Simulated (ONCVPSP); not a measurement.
Scattering properties, ONCV potential for thulium

ONCVPSP 4.0.1 input, shortened (lines: element, Z, core and valence counts, functional; n l f; lmax; l rc ep ncon nbas qcut; lloc lpopt rc5 dvloc0; l nproj debl; icmod fcfact rcfact), PBEsol, scalar-relativistic:

```
  Tm 69.00    9    4  -116133      upf
    1    0    2.00
    2    0    2.00
    2    1    6.00
    3    0    2.00
    3    1    6.00
    3    2   10.00
    4    0    2.00
    4    1    6.00
    4    2   10.00
    4    3   13.00
    5    0    2.00
    5    1    6.00
    6    0    2.00
    3
    0    1.80    0.00    4    7    6.70
    1    1.65    0.00    3    6    6.00
    2    1.85    0.17    4    8    5.60
    3    0.90    0.00    4    9   19.90
    4    1    0.90    0.00
    0    2    0.30
    1    2    2.90
    2    2    3.30
    3    1    1.30
    3    3.25    1.30
```

In the d channel the program set the typed energies aside and used 0.050, 3.350 Ha.

The phase is arctan(r·R′/R) of the radial function R(r), unwrapped; energies in Ha, scanned from -3 to 5 Ha. A pole is an energy at which the radial function vanishes at the test radius. The pseudo phase is shifted by a multiple of π to meet the all-electron one at the reference energy, and phase errors are pseudo minus all-electron; the curves can meet again beyond the range given. Levels narrower than the energy grid can be missing from the lists of poles. Where the grid stepped over a known ghost or core level, its pole and its step of π were put in at the level’s energy.

```tsv
channel	radius (bohr)	reference energy (Ha)	poles, all-electron	poles, pseudo	unbroken range about the reference energy with phases within 0.05 rad	phase error 1 Ha above the reference energy (rad)
s	1.83	-0.14	-1.40	-1.87, -1.40	above -1.9	+0.000
p	1.68	-0.99	0.52	0.52	below 4.0	-0.000
d	1.88	0.05	1.89	1.89	the whole range	-0.000
f	0.91	-0.12	2.17	2.33	below 4.4	+0.005
```

Note: ghosts flagged at negative energy: s at -50.8 eV; GHOST(+) flagged for p at 176.2 eV. A true bound ghost makes a file unfit for plane-wave use.

Phases in the s channel:

```tsv
E (Ha)	all-electron	pseudo
-2.98	0.843	3.984
-2.76	0.550	3.691
-2.54	-0.041	3.099
-2.32	-0.755	2.386
-2.10	-1.163	1.978
-1.88	-1.366	1.775
-1.66	-1.483	-1.483
-1.44	-1.560	-1.560
-1.22	-1.618	-1.618
-1.00	-1.665	-1.665
-0.78	-1.706	-1.706
-0.56	-1.745	-1.745
-0.34	-1.784	-1.784
-0.12	-1.825	-1.825
0.10	-1.871	-1.871
0.32	-1.925	-1.925
0.54	-1.992	-1.992
0.76	-2.078	-2.078
0.98	-2.195	-2.194
1.20	-2.361	-2.361
1.42	-2.604	-2.604
1.64	-2.945	-2.944
1.86	-3.343	-3.342
2.08	-3.696	-3.696
2.30	-3.953	-3.952
2.52	-4.127	-4.127
2.74	-4.247	-4.247
2.96	-4.333	-4.333
3.18	-4.397	-4.397
3.40	-4.447	-4.447
3.62	-4.486	-4.487
3.84	-4.519	-4.520
4.06	-4.546	-4.547
4.28	-4.569	-4.570
4.50	-4.589	-4.590
4.72	-4.607	-4.608
4.94	-4.623	-4.624
```

Cost: the ONCVPSP run behind this took 3.4 s of wall time on one thread (processor not recorded).
